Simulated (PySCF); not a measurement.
Isomers of C8H16N2.

All values: PBE0/pcSseg-1 (PySCF) at GFN2-xTB geometries, gas phase, one conformer each.

Task: Rank by the lowest IAO charge on any atom, lowest value first.
A. `[CH2:1]1[CH2:2][CH2:3][CH:4]([N:5]2[CH2:6][CH2:7][CH2:8][NH:9]2)[CH2:10]1` with C3–C4–N5–C6 -167°, C10–C1–C2–C3 -41°, C1–C2–C3–C4 40°, C2–C3–C4–N5 -142°, C4–N5–C6–C7 91°
B. `[CH3:1][C:2]([CH3:3])=[N:4]/[N:5]=[CH:6]\[C:7]([CH3:8])([CH3:9])[CH3:10]` with C2–N4–N5–C6 109°
C. `[CH3:1][C@H:2]1[CH2:3][CH2:4][NH:5][N:6]1[CH:7]1[CH2:8][CH2:9][CH2:10]1` with N5–N6–C7–C8 61°, C1–C2–C3–C4 121°, C2–C3–C4–N5 -20°, C3–C4–N5–N6 33°, C4–N5–N6–C7 92°
D. `[CH3:1]/[CH:2]=[N:3]/[N:4]=[C:5](/[CH3:6])[C:7]([CH3:8])([CH3:9])[CH3:10]` with C2–N3–N4–C5 107°

Result: B (-0.456 e), D (-0.432 e), C (-0.415 e), A (-0.331 e).

Task: Rank by the lowest Hirshfeld charge on any atom, highest value first.
A. `[CH3:1][CH2:2]/[CH:3]=[N:4]/[N:5]([CH2:6][CH3:7])[CH:8]1[CH2:9][CH2:10]1` with C1–C2–C3–N4 116°, C3–N4–N5–C6 -11°, N4–N5–C6–C7 -77°, N4–N5–C8–C9 58°
B. `[CH2:1]=[CH:2][N:3]([CH2:4][CH2:5][CH3:6])[N:7]=[C:8]([CH3:9])[CH3:10]` with C1–C2–N3–C4 -139°, C2–N3–C4–C5 72°, N3–C4–C5–C6 179°, C2–N3–N7–C8 54°
C. `[CH3:1][N:2]([CH3:3])[N:4]=[C:5]1[CH2:6][CH2:7][CH2:8][CH2:9][CH2:10]1` with C1–N2–N4–C5 162°, N4–C5–C6–C7 117°, C5–C6–C7–C8 58°, C6–C7–C8–C9 -57°, C7–C8–C9–C10 57°
D. `[CH3:1][CH2:2][CH2:3][N:4]([CH3:5])/[N:6]=[CH:7]\[CH:8]1[CH2:9][CH2:10]1` with C1–C2–C3–N4 -177°, C2–C3–N4–C5 -87°, C3–N4–N6–C7 17°, N6–C7–C8–C9 -137°

Result: C (-0.104 e), D (-0.116 e), A (-0.126 e), B (-0.151 e).

Task: Rank by HOMO–LUMO gap, highest first.
A. `[CH3:1][CH2:2]/[CH:3]=[N:4]\[N:5]=[C:6](\[CH3:7])[CH:8]([CH3:9])[CH3:10]` with C1–C2–C3–N4 -148°, C3–N4–N5–C6 -98°, N5–C6–C8–C9 -113°
B. `[CH3:1][N:2]([CH3:3])[N:4]=[C:5]1[CH2:6][CH2:7][CH2:8][CH2:9][CH2:10]1` with C1–N2–N4–C5 162°, N4–C5–C6–C7 117°, C5–C6–C7–C8 58°, C6–C7–C8–C9 -57°, C7–C8–C9–C10 57°
C. `[CH2:1]=[CH:2][N:3]([CH2:4][CH2:5][CH3:6])[N:7]=[C:8]([CH3:9])[CH3:10]` with C1–C2–N3–C4 -139°, C2–N3–C4–C5 72°, N3–C4–C5–C6 179°, C2–N3–N7–C8 54°
D. `[CH2:1]1[CH2:2][CH2:3][CH:4]([N:5]2[CH2:6][CH2:7][CH2:8][NH:9]2)[CH2:10]1` with C3–C4–N5–C6 -167°, C10–C1–C2–C3 -41°, C1–C2–C3–C4 40°, C2–C3–C4–N5 -142°, C4–N5–C6–C7 91°
E. `[CH2:1]1[CH2:2][CH:3]([NH:4][N:5]2[CH2:6][CH2:7][CH2:8][CH2:9]2)[CH2:10]1` with C2–C3–N4–N5 -163°, C3–N4–N5–C6 -88°, C10–C1–C2–C3 13°, C1–C2–C3–N4 -136°, N4–N5–C6–C7 -83°, N5–C6–C7–C8 -25°
F. `C[C@H]1C=NN(C(C)(C)C)C1`

Result: D (7.47 eV), E (7.30 eV), A (6.65 eV), B (6.32 eV), F (6.04 eV), C (5.59 eV).

All values together:

| SMILES | μ (D) | HOMO (eV) | LUMO (eV) | lowest IAO charge (e) | highest IAO charge (e) | lowest Hirshfeld charge (e) | highest Hirshfeld charge (e) |
| --- | --- | --- | --- | --- | --- | --- | --- |
| C[C@H]1C=NN(C(C)(C)C)C1 | 2.00 | -5.54 | 0.50 | -0.434 (C) | +0.156 (H) | -0.130 (C) | +0.069 (C) |
| C=CN(CCC)N=C(C)C | 0.89 | -5.39 | 0.20 | -0.455 (C) | +0.162 (H) | -0.151 (C) | +0.084 (C) |
| CC1=NN(CC(C)C)CC1 | 1.96 | -5.31 | 0.71 | -0.433 (C) | +0.163 (H) | -0.126 (C) | +0.049 (H) |
| C/C=N/N=C(/C)C(C)(C)C | 1.75 | -6.24 | 0.07 | -0.432 (C) | +0.165 (H) | -0.128 (C) | +0.080 (C) |
| C[C@H]1CCNN1C1CCC1 | 1.62 | -6.22 | 1.22 | -0.415 (C) | +0.246 (H) | -0.128 (C) | +0.104 (H) |
| CC/C=N\N=C(\C)C(C)C | 2.40 | -6.46 | 0.20 | -0.434 (C) | +0.165 (H) | -0.123 (C) | +0.079 (C) |
| C1CC(NN2CCCC2)C1 | 1.41 | -6.22 | 1.09 | -0.319 (N) | +0.208 (H) | -0.117 (N) | +0.094 (H) |
| CC(C)=N/N=C\C(C)(C)C | 2.02 | -6.35 | -0.06 | -0.456 (C) | +0.162 (H) | -0.124 (C) | +0.078 (C) |
| CCCN(C)/N=C\C1CC1 | 2.02 | -5.48 | 0.85 | -0.418 (C) | +0.170 (H) | -0.116 (C) | +0.048 (H) |
| C1CCC(N2CCCN2)C1 | 1.61 | -6.33 | 1.14 | -0.331 (N) | +0.247 (H) | -0.116 (N) | +0.106 (H) |
| CC/C=N/N(CC)C1CC1 | 1.67 | -5.53 | 0.65 | -0.433 (C) | +0.170 (H) | -0.126 (C) | +0.046 (H) |
| CN(C)N=C1CCCCC1 | 1.68 | -5.56 | 0.76 | -0.324 (C) | +0.168 (H) | -0.104 (N) | +0.051 (H) |

Conformers: `[CH2:1]=[CH:2][N:3]([CH2:4][CH2:5][CH3:6])[N:7]=[C:8]([CH3:9])[CH3:10]` with C1–C2–N3–C4 -139°, C2–N3–C4–C5 72°, N3–C4–C5–C6 179°, C2–N3–N7–C8 54°; `[CH3:1][C:2]1=[N:3][N:4]([CH2:5][CH:6]([CH3:7])[CH3:8])[CH2:9][CH2:10]1` with N3–N4–C5–C6 -81°, N4–C5–C6–C7 63°; `[CH3:1]/[CH:2]=[N:3]/[N:4]=[C:5](/[CH3:6])[C:7]([CH3:8])([CH3:9])[CH3:10]` with C2–N3–N4–C5 107°; `[CH3:1][C@H:2]1[CH2:3][CH2:4][NH:5][N:6]1[CH:7]1[CH2:8][CH2:9][CH2:10]1` with N5–N6–C7–C8 61°, C1–C2–C3–C4 121°, C2–C3–C4–N5 -20°, C3–C4–N5–N6 33°, C4–N5–N6–C7 92°; `[CH3:1][CH2:2]/[CH:3]=[N:4]\[N:5]=[C:6](\[CH3:7])[CH:8]([CH3:9])[CH3:10]` with C1–C2–C3–N4 -148°, C3–N4–N5–C6 -98°, N5–C6–C8–C9 -113°; `[CH2:1]1[CH2:2][CH:3]([NH:4][N:5]2[CH2:6][CH2:7][CH2:8][CH2:9]2)[CH2:10]1` with C2–C3–N4–N5 -163°, C3–N4–N5–C6 -88°, C10–C1–C2–C3 13°, C1–C2–C3–N4 -136°, N4–N5–C6–C7 -83°, N5–C6–C7–C8 -25°; `[CH3:1][C:2]([CH3:3])=[N:4]/[N:5]=[CH:6]\[C:7]([CH3:8])([CH3:9])[CH3:10]` with C2–N4–N5–C6 109°; `[CH3:1][CH2:2][CH2:3][N:4]([CH3:5])/[N:6]=[CH:7]\[CH:8]1[CH2:9][CH2:10]1` with C1–C2–C3–N4 -177°, C2–C3–N4–C5 -87°, C3–N4–N6–C7 17°, N6–C7–C8–C9 -137°; `[CH2:1]1[CH2:2][CH2:3][CH:4]([N:5]2[CH2:6][CH2:7][CH2:8][NH:9]2)[CH2:10]1` with C3–C4–N5–C6 -167°, C10–C1–C2–C3 -41°, C1–C2–C3–C4 40°, C2–C3–C4–N5 -142°, C4–N5–C6–C7 91°; `[CH3:1][CH2:2]/[CH:3]=[N:4]/[N:5]([CH2:6][CH3:7])[CH:8]1[CH2:9][CH2:10]1` with C1–C2–C3–N4 116°, C3–N4–N5–C6 -11°, N4–N5–C6–C7 -77°, N4–N5–C8–C9 58°; `[CH3:1][N:2]([CH3:3])[N:4]=[C:5]1[CH2:6][CH2:7][CH2:8][CH2:9][CH2:10]1` with C1–N2–N4–C5 162°, N4–C5–C6–C7 117°, C5–C6–C7–C8 58°, C6–C7–C8–C9 -57°, C7–C8–C9–C10 57°.

Cost: 12 timed runs behind this (PBE0/pcSseg-1 NMR shielding; inputs of 26 atoms) needed 50 s to 4 min of wall time each (median 87 s), on one thread of various AMD EPYC and Arm Neoverse processors (where recorded). Some hosts were shared, so the times are rough.
